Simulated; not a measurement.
The numbers below are computed, except where a source is named.
Coulomb parameter of the 5f shell of the einsteinium ion Es3+ in the model configuration [Rn] 5f9 7s1, as a second difference U = [E(n + 0.25) + E(n - 0.25) - 2 E(n)] / (0.25)^2 with all orbitals relaxed. "Bare": the charge of the atom changes with n. "Screened": the 7s shell takes up the change at fixed total charge, which measures U(5f,5f) + U(7s,7s) - 2 U(5f,7s). Code: a radial shooting solver on a logarithmic mesh with Libxc functionals. Model: scalar-relativistic Kohn-Sham, r2SCAN, spin-unpolarised, spherical densities, finite nucleus; meta-GGA in the generalised Kohn-Sham scheme; Fermi nuclear charge, rms radius 5.85 fm (estimated from 0.836 A^(1/3) + 0.57 fm).

case                 configuration  E - E(n) (eV)
start                 [Rn] 5f9 7s1          0.000
bare +0.25         [Rn] 5f9.25 7s1         -9.694
bare -0.25         [Rn] 5f8.75 7s1         10.713
screened +0.25  [Rn] 5f9.25 7s0.75         -3.600
screened -0.25  [Rn] 5f8.75 7s1.25          3.881

U(bare) = 16.298 eV, U(screened by 7s) = 4.498 eV, against the Slater integral F0(5f,5f) = 23.453 eV with frozen orbitals.

Time and hardware: 5 timed runs behind this took 0.2 to 0.22 s of wall time each (median 0.21 s), on one thread of Arm Neoverse N1. The hosts were shared with other jobs, which can slow a run.
